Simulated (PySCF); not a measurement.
From one molecule to another.

First species: C2H12OSSi3.
Cartesian coordinates in Å at the GFN2-xTB level; atoms count from 1:
```
atom  x, y, z in Å
C1     3.8266    0.2928    0.3327
O2     2.4366    0.3213    0.2335
Si3    1.3822   -0.6861    0.9544
Si4   -0.5412    0.2566    0.1406
C5    -0.7472    0.2155   -1.7560
S6    -2.1217   -0.9555    1.0175
Si7   -3.9379   -0.0772    0.3233
H8     4.1417    0.4151    1.3712
H9     4.2198   -0.6558   -0.0392
H10    4.2310    1.1105   -0.2645
H11    1.5809   -0.6694    2.4130
H12    1.6699   -2.0794    0.5697
H13   -0.8667    1.6295    0.5671
H14    0.0731    0.7364   -2.2418
H15   -0.7522   -0.8083   -2.1238
H16   -1.6758    0.6834   -2.0754
H17   -3.8878    1.3565    0.5832
H18   -4.0748   -0.3253   -1.1077
H19   -4.9662   -0.7513    1.0948
```

Second species: C8H14OSi.
SMILES: `CC(C)(C)C1=COC([SiH3])=C1`

Levels: PBE0/pcSseg-1 for dipole moment, HOMO energy, LUMO energy and HOMO–LUMO gap; GFN2-xTB for rotational constant A and rotational constant C. Geometries: GFN2-xTB. Each structure is a single optimised conformer of the isolated species, non-relativistic unless stated; the electronic structure was computed with PySCF and density fitting.

Dipoles, sizes and rotational constants follow the conformer. The torsions of the flexible species, by atom-mapped SMILES:
- `[CH3:1][O:2][SiH2:3][Si@@H:4]([CH3:5])[S:6][SiH3:7]`: C1–O2–Si3–Si4 180°, O2–Si3–Si4–C5 62°, Si3–Si4–S6–Si7 179°
- `[CH3:1][C:2]([CH3:3])([CH3:4])[c:5]1[cH:6][o:7][c:8]([SiH3:9])[cH:10]1`: C1–C2–C5–C6 -119°

Problem. Which has the higher rotational constant A?

Solution. The first: 3.180 GHz against 2.641 GHz, a difference of 0.539 GHz.

Problem. Which of the two has the higher LUMO energy, and by how much?

Solution. The second: -0.09 eV against -0.62 eV, a difference of 0.53 eV.

Problem. Which has the higher dipole moment?

Solution. The first: 2.08 D against 1.26 D, a difference of 0.82 D.

Problem. Which of the two has the higher rotational constant C, and by how much?

Solution. The second: 0.538 GHz against 0.446 GHz, a difference of 0.092 GHz.

Problem. Which has the higher HOMO energy?

Solution. The second: -6.54 eV against -7.05 eV, a difference of 0.51 eV.

On the first: The dipole matches unit charges of opposite sign 0.43 Å apart (1 e·Å = 4.8032 D).

On the second: In atomic units the dipole is 0.50 e·bohr (1 au = 2.5417 D).

Cost: of two timed runs behind this (PBE0/pcSseg-1 NMR shielding; inputs of 19 to 24 atoms), the shorter took 79 s of wall time and the longer 2.1 min, on one thread of Arm Neoverse N1 or Arm Neoverse V1. The hosts were shared, so the times are rough.
